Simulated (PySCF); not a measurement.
**Telling isomers of C$_{3}$H$_{10}$BNO$_{2}$Si$_{2}$ apart by NMR**

[PySCF: PBE0-D3(BJ)/def2-SVP geometry; σ from GIAO-PBE0/pcSseg-1; non-relativistic Hamiltonian; one conformer; no solvent; averaged over atoms made equivalent by symmetry, fast rotation or ring inversion]

Referencing at the same level of theory: 1H, 13C against TMS. Where no couplings were computed, multiplicities follow the n + 1 count of equivalent neighbours, and m marks all less simple cases (inequivalent or close neighbours, rings, F or P nearby). Couplings to H on boron are left out. Carbons bonded to boron are broad in practice. Shifts are as computed. Against solution values, carbons near 30 ppm lie about +2 ppm off and those near 130 ppm about +5 ppm. Of 1309 compounds with measured shifts, 239 miss one by over three times the rms of a fit or turn the order of signals round; such compounds aren't used in these exercises.

(1) Tabulate the signals of `[SiH3]N([SiH3])[B@H-]1OC=CC=[O+]1`, `[SiH3]N([SiH3])C1=[O+][BH2-]OC=C1` and their relative energies.

(2) What is the quickest way to tell [SiH3]N([SiH3])[B@H-]1OC=CC=[O+]1 from [SiH3]N([SiH3])C1=[O+][BH2-]OC=C1?

Answers

(1) 
| SMILES | carbon types | δC | δH | E rel. (kcal/mol) |
| --- | --- | --- | --- | --- |
| [SiH3]N([SiH3])[B@H-]1OC=CC=[O+]1 | 3×CH | 182.1, 106.4 | 7.93 (d, 2H), 5.62 (t, 1H), 4.57 (s, 6H), 4.14 (br, 1H) | 0.0 |
| [SiH3]N([SiH3])C1=[O+][BH2-]OC=C1 | 1×C 2×CH | 182.1, 180.5, 91.6 | 7.64 (d, 1H), 5.03 (d, 1H), 4.73 (s, 6H), 3.78 (br, 2H) | 9.6 |

Energies are electronic energies at PBE0/pcSseg-1 on these geometries, without zero-point or thermal terms, each for the one conformer computed, which needn't be the lowest.

(2) Count the carbon signals: 2 against 3. The first has a β carbon of an enol-ether or enamine type C=C (CH) at 106.4 ppm, the second an amide carbonyl carbon (C) at 180.5 ppm. Their most deshielded carbons lie at 182.1 and 182.1 ppm.

Of two timed runs behind this (PBE0/pcSseg-1 NMR shielding; inputs of 19 atoms), the shorter took 54 s of wall time and the longer 2 min, on one thread of Arm Neoverse V1 or Intel Xeon at 2.5 GHz. The hosts were shared with other jobs, which can slow a run.
